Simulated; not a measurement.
Excited configurations of neutral mendelevium: one electron is placed in a higher orbital outside [Rn] 5f13 7s1. The ground configuration is [Rn] 5f13 7s2. All-electron calculation, scalar-relativistic Kohn-Sham, LDA (Slater exchange, Perdew-Wang correlation), spin-polarised, spherical densities, point nucleus; open shells are filled with parallel spins first (spin-orbit coupling, left out, can overturn this in heavy ions). Program: a radial shooting solver on a logarithmic mesh with Libxc functionals. Excitation = E - E(ground); binding = E(ion) - E, where the ion is the core of charge +1; n* = 1/sqrt(2 binding) in atomic units, and the quantum defect is n - n*.

outer orbital,excitation (eV),binding (eV),n*,eigenvalue (eV),<r> (bohr)
6d,3.272,3.604,1.943,-0.990,4.070
6f,5.928,0.948,3.788,-0.459,16.60
7p,3.177,3.699,1.918,-1.939,5.566
7d,5.394,1.482,3.029,-0.768,11.78
7f,6.220,0.656,4.555,-0.383,28.25

The Delta-SCF ionisation energy is 6.876 eV (NIST Atomic Spectra Database: 6.6 eV, semi-empirical). Self-interaction in the functional shifts the binding energies and quantum defects, so they are the method's values and not measured ones. Open shells are spherical and high-spin; term and fine-structure splittings are not resolved. Spin-orbit splitting is averaged out at the scalar-relativistic level.

Timing: 7 timed runs behind this needed 0.39 to 0.46 s of wall time each (median 0.43 s), on one thread (processor not recorded).
